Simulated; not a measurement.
All-electron atom: Bh VI in [Rn] 5f14 6d2.

All-electron calculation, Dirac Kohn-Sham, BLYP, spin-unpolarised, spherical densities, finite nucleus; open shells fill j = l - 1/2 first; Fermi nuclear charge, rms radius 5.97 fm. Program: a radial shooting solver on a logarithmic mesh with Libxc functionals.

Energy parts (hartree):
total: -41789.3111
kinetic: 56861.6163
electron-nucleus: -112941.7117
Hartree: 14931.3767
exchange-correlation: -640.5924

Orbitals (lengths in bohr, moments of r in powers of bohr; r(max) is where P^2 peaks):
\begin{tabular}{lrrrrrrr}
orbital & occ. & eigenvalue (hartree) & <r^2> & <r^4> & <1/r> & r(max) & small-component weight \\ \hline
1s1/2 & 2 & -6222.203 & 0.0001652 & 8.337e-08 & 166.1 & 0.005945 & 1.83e-01 \\
2s1/2 & 2 & -1238.145 & 0.002366 & 0.00001033 & 43.79 & 0.03779 & 4.47e-02 \\
2p1/2 & 2 & -1203.645 & 0.001554 & 5.526e-06 & 44.12 & 0.02538 & 4.52e-02 \\
2p3/2 & 4 & -895.2354 & 0.002704 & 0.00001445 & 27.22 & 0.03651 & 3.52e-02 \\
3s1/2 & 2 & -328.6366 & 0.01551 & 0.0003693 & 15.53 & 0.1081 & 1.56e-02 \\
3p1/2 & 2 & -312.0362 & 0.01364 & 0.0003014 & 15.52 & 0.09874 & 1.57e-02 \\
3p3/2 & 4 & -238.2595 & 0.01961 & 0.0006032 & 11.02 & 0.1204 & 1.27e-02 \\
3d3/2 & 4 & -212.2057 & 0.01443 & 0.0003668 & 10.92 & 0.09141 & 1.26e-02 \\
3d5/2 & 6 & -198.8878 & 0.01597 & 0.0004400 & 10.19 & 0.09684 & 1.20e-02 \\
4s1/2 & 2 & -92.60649 & 0.07006 & 0.007021 & 6.638 & 0.2393 & 6.01e-03 \\
4p1/2 & 2 & -84.62721 & 0.06835 & 0.006841 & 6.549 & 0.2338 & 5.92e-03 \\
4p3/2 & 4 & -64.00474 & 0.09295 & 0.01250 & 5.014 & 0.2740 & 4.79e-03 \\
4d3/2 & 4 & -51.51665 & 0.08906 & 0.01207 & 4.846 & 0.2601 & 4.56e-03 \\
4d5/2 & 6 & -48.02978 & 0.09624 & 0.01403 & 4.584 & 0.2707 & 4.32e-03 \\
4f5/2 & 6 & -31.59274 & 0.08407 & 0.01203 & 4.363 & 0.2230 & 3.97e-03 \\
4f7/2 & 8 & -30.58760 & 0.08727 & 0.01291 & 4.265 & 0.2275 & 3.87e-03 \\
5s1/2 & 2 & -24.21464 & 0.2768 & 0.1066 & 3.049 & 0.4803 & 2.20e-03 \\
5p1/2 & 2 & -20.75363 & 0.2899 & 0.1188 & 2.943 & 0.4866 & 2.09e-03 \\
5p3/2 & 4 & -15.07855 & 0.3934 & 0.2190 & 2.346 & 0.5640 & 1.64e-03 \\
5d3/2 & 4 & -10.02703 & 0.4565 & 0.3084 & 2.135 & 0.5882 & 1.40e-03 \\
5d5/2 & 6 & -9.20497 & 0.4958 & 0.3644 & 2.027 & 0.6111 & 1.31e-03 \\
6s1/2 & 2 & -5.56912 & 1.229 & 2.128 & 1.313 & 0.9771 & 5.94e-04 \\
6p1/2 & 2 & -4.41612 & 1.440 & 2.981 & 1.200 & 1.037 & 5.07e-04 \\
5f5/2 & 6 & -3.41468 & 0.7826 & 1.077 & 1.602 & 0.6802 & 8.62e-04 \\
6p3/2 & 4 & -3.35937 & 2.067 & 6.141 & 0.9557 & 1.235 & 3.54e-04 \\
5f7/2 & 8 & -3.26321 & 0.8238 & 1.200 & 1.559 & 0.6942 & 8.25e-04 \\
6d3/2 & 2 & -2.03774 & 3.339 & 16.76 & 0.7384 & 1.504 & 2.14e-04 \\
6d5/2 & 0 & -1.94300 & 3.647 & 19.89 & 0.7020 & 1.576 & 1.96e-04 \\
7s1/2 & 0 & -1.88844 & 5.819 & 46.46 & 0.5641 & 2.149 & 1.38e-04 \\
7p1/2 & 0 & -1.57404 & 7.207 & 71.44 & 0.5048 & 2.392 & 1.14e-04 \\
7p3/2 & 0 & -1.35809 & 9.416 & 120.6 & 0.4371 & 2.789 & 9.32e-05 \\
\end{tabular}

The highest occupied level is 6d3/2 at -55.450 eV. The electron density at the nucleus is 2.245e+07 e/bohr^3. The density falls to 0.001 e/bohr^3 at r = 3.17 bohr.

Run time: the run behind this needed 0.2 s of wall time on one thread (processor not recorded).
